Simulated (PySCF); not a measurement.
The group X on NC-X is varied. All species are isolated molecules in the gas phase. One relaxed conformer stands for each flexible species; it need not be the lowest. Strings in code marks are SMILES.

Computed with B3LYP-D3(BJ)/def2-TZVP in PySCF. B3LYP has the VWN-RPA correlation part, as in Gaussian. Excitations are Tamm–Dancoff values on a coarser integration grid. The basis has no diffuse functions, so Rydberg states are missing or too high.

| species | HOMO (eV) | T1 excitation (TDA) (eV) | S1 excitation (TDA) (eV) |
|---|---|---|---|
| X = ethyl | -9.09 | 6.44 | 7.73 |
| X = amino (`N#CN`) | -7.78 | 6.05 | 6.41 |
| X = acetyl (`C(=O)(C)C#N`) | (withheld) | 3.40 | 4.01 |
| X = mercapto | -8.05 | 4.87 | 5.30 |
| X = ethynyl (`N#CC#C`) | (withheld) | – | (withheld) |
| X = methylsulfinyl (`C[S@](=O)C#N`) | -7.79 | 4.41 | 4.91 |
| X = germyl (`N#[C][GeH3]`) | (withheld) | – | (withheld) |
| X = isocyano (`[C-]#[N+]C#N`) | -10.12 | – | 5.95 |
| X = cyanomethyl (`N#CCC#N`) | -9.85 | 6.37 | 7.54 |
| X = methylamino (`C(NC)#N`) | -7.28 | 5.65 | (withheld) |
| X = thioformyl | (withheld) | 1.38 | (withheld) |
| X = AlH2 (`N#[C][AlH2]`) | -9.05 | 4.72 | 5.08 |

Question: Some entries are withheld; supply them.

Answer: 
- X = acetyl (`C(=O)(C)C#N`), HOMO (eV): -8.55
- X = ethynyl (`N#CC#C`), HOMO (eV): -8.79
- X = ethynyl (`N#CC#C`), S1 excitation (TDA) (eV): 5.25
- X = germyl (`N#[C][GeH3]`), HOMO (eV): -9.45
- X = germyl (`N#[C][GeH3]`), S1 excitation (TDA) (eV): 7.21
- X = methylamino (`C(NC)#N`), S1 excitation (TDA) (eV): 5.97
- X = thioformyl, HOMO (eV): -7.43
- X = thioformyl, S1 excitation (TDA) (eV): 1.95
